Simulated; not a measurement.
**Worked example: the barrier**

An elementary step of CH$_{8}$AlNO, closed shell (AlH₃O ([OH][AlH2]) + CH₅N ([CH3][NH2]) → CH₆AlN ([CH3][NH][AlH2]) + H₂O (still joined by a long Al–O bond); bonds formed: O2–H5; dative contacts that become bonds: Al1–N6; bonds broken: H5–N6; bonds weakened to dative contacts: Al1–O2). “Start” is the structure reached by relaxing down from the saddle towards the reactants; PBE0-D4/def2-TZVP structures. The saddle:

```
12
angstrom
Al -1.2606 -0.6000 0.2268
O 0.1195 -1.4352 1.3123
H -1.5151 -1.4841 -1.0656
H -2.4148 -0.1489 1.2288
H 0.5515 -0.4821 1.0185
N 0.1453 0.6539 0.0680
C 0.9271 0.8401 -1.1467
H 0.0094 -1.5122 2.2635
H 0.0096 1.5391 0.5396
H 0.4433 1.5106 -1.8656
H 1.0614 -0.1220 -1.6464
H 1.9234 1.2408 -0.9333
```

Computed with an electronic-structure code (basis: def2-TZVPP and def2-QZVPP); correlated methods freeze the cores.

Energies in eV:

| quantity | saddle | start |
| --- | --- | --- |
| Hartree–Fock, triple zeta (X = 3) | -11261.65845 | -11263.14475 |
| Hartree–Fock, quadruple zeta (X = 4) | -11262.09160 | -11263.58637 |
| MP2 correlation, X = 3 | -20.55870 | -20.17282 |
| MP2 correlation, X = 4 | -22.02434 | -21.64279 |
| CCSD(T) correlation, X = 3 | -22.33748 | -21.98525 |

**Question.** Work out the barrier at the basis limit: extrapolate Hartree–Fock as E(X) = E∞ + A exp(−7.88 √X) and the MP2 correlation as E(X) = E∞ + B X^−2.97 (the exponents that Neese and Valeev fitted for def2-TZVPP and QZVPP), then add CCSD(T) − MP2 in triple zeta.

**Answer.** Each step is linear, so take the differences first (saddle − start): Hartree–Fock 1.48630 (X = 3) and 1.49477 (X = 4); MP2 correlation -0.38588 and -0.38155; CCSD(T) correlation -0.35223.
Two points give E∞ = E(4) + w [E(4) − E(3)], with w = 1/(exp(7.88 (2 − √3)) − 1) = 0.1377 for Hartree–Fock and w = 1/((4/3)^2.97 − 1) = 0.7407 for the correlation.
Hartree–Fock: 1.49477 + 0.1377 × 0.00847 = 1.4959 eV.
MP2 correlation: -0.38155 + 0.7407 × 0.00433 = -0.3783 eV.
CCSD(T) − MP2: -0.35223 − (-0.38588) = 0.0337 eV.
Sum: 1.4959 + (-0.3783) + 0.0337 = 1.1513 eV, or 26.55 kcal/mol. Plain CCSD(T) in triple zeta gives 1.1341 eV, so the larger basis shifts the result by 0.0172 eV.

No T1 diagnostic of these runs exceeds 0.011.

Labels in which every atom is bracketed show which atoms are joined, not bond orders.

For scale, one of the runs: CCSD(T)/def2-TZVPP, 247 basis functions, launched by `dft run in.yaml --threads 4 --pin off --events-out ev --progress --plain --max-ram 9574MiB`. Time: 2.6 min of wall clock on 4 CPU threads of an Intel Xeon; the host was shared. Peak host memory: 5.1 GiB.
